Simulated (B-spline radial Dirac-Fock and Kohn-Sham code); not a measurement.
## Rn⁶⁺: K-LL lines in intermediate coupling

System: the Rn⁶⁺ ion, configuration [Xe] 4f14 5d10 6s2.

These are calculated numbers from an atomic code on a B-spline grid; the model is multi-electron Dirac-Fock with separately optimised hole states, Breit and Lamb-shift corrections added in first order. The two-hole levels come from diagonalising the Coulomb interaction among the jj configurations; intensities are independent-particle Coulomb rates. Kinetic energies are from the vacuum level. The model has no electron correlation. The rates lack the Breit term, which in heavy atoms raises K-L1L1 and K-L1L2. Labels follow the leading weight; the literature often keeps the label of the LS limit.

```tsv
kinetic energy (eV)	J	leading jj holes (weight)	leading LS term (weight)	intensity (%)
61907.6	0	L1L1 (1.00)	¹S0 (1.00)	14.2
62634.5	1	L1L2 (1.00)	³P1 (0.64)	19.9
62684.9	0	L1L2 (1.00)	³P0 (1.00)	3.3
63276.9	0	L2L2 (1.00)	³P0 (0.66)	2.4
65333.1	1	L1L3 (1.00)	¹P1 (0.64)	11.4
65432.7	2	L1L3 (1.00)	³P2 (1.00)	3.1
66050.9	2	L2L3 (1.00)	¹D2 (0.67)	33.8
66081.1	1	L2L3 (1.00)	³P1 (1.00)	0.2
68749.8	0	L3L3 (1.00)	¹S0 (0.66)	1.3
68810.5	2	L3L3 (1.00)	³P2 (0.67)	10.4
```

The strongest line, by its leading LS label ¹D2, lies at 66050.9 eV. The mean weight of the leading component is 1.00 in jj and 0.79 in LS coupling, so jj labels describe these levels better.
